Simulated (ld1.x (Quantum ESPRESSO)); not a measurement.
**Cutoff test, thorium, TM**

| Quantity | Value |
| --- | --- |
| Element | thorium |
| Generator | ld1.x (Quantum ESPRESSO) 7.5 |
| Type | norm-conserving Troullier–Martins (Kleinman–Bylander form) |
| Functional | PBEsol |
| Relativity | non-relativistic |
| Frozen core | [Rn] |
| Valence charge | 4 |
| Reference configuration | 5f0 6d1 7s0 7p0 (charge +3) |
| Partial waves | 7p (bound, empty): rc 3.90 bohr; 6d (bound): rc 2.70 bohr; 5f (bound, empty): rc 1.85 bohr; 7s (bound, empty): rc 3.55 bohr |
| Local potential | the s channel |
| Core correction | Bessel-smoothed model core inside 0.95 bohr |

The pseudo-atom Hamiltonian at the reference potential is diagonalised in spherical Bessel functions j_l(qr) that vanish at 20 bohr, with q² up to the cutoff. All-electron valence levels (Ry): 7p -1.1505, 6d -1.7765, 5f -2.3609, 7s -1.4257.

Problem. How do the lowest levels (Ry) of each channel move with the cutoff, and are there ghosts?

Solution.

| cutoff (Ry) | p #1 | d #1 | f #1 | f #2 | s #1 | Σ f·Δε (mRy) |
| --- | --- | --- | --- | --- | --- | --- |
| 8 | -1.1501 | -1.7702 | -0.6517 | -0.3795 | -1.4253 | 6.3 |
| 10 | -1.1502 | -1.7747 | -0.6520 | -0.3796 | -1.4253 | 1.8 |
| 12 | -1.1503 | -1.7749 | -0.6532 | -0.3803 | -1.4255 | 1.6 |
| 18 | -1.1504 | -1.7762 | -0.6615 | -0.3853 | -1.4257 | 0.3 |
| 21 | -1.1505 | -1.7764 | -0.6692 | -0.3907 | -1.4257 | 0.1 |
| 25 | -1.1505 | -1.7765 | -0.7087 | -0.4309 | -1.4257 | 0.0 |
| 400 | -1.1505 | -1.7765 | -2.3609 | -0.6279 | -1.4257 | 0.0 |

Result: no extra level below or beside the all-electron valence levels (p, d, f, s tested); 10 mRy is reached at 8 Ry and 1 mRy at 18 Ry.

The cutoffs count occupied waves only; the empty 5f level needs 80 Ry at the loose tolerance. Its largest configuration-test error is -2227 meV.

Cost: the calculation behind this took 2 s of wall time on one thread (processor not recorded).
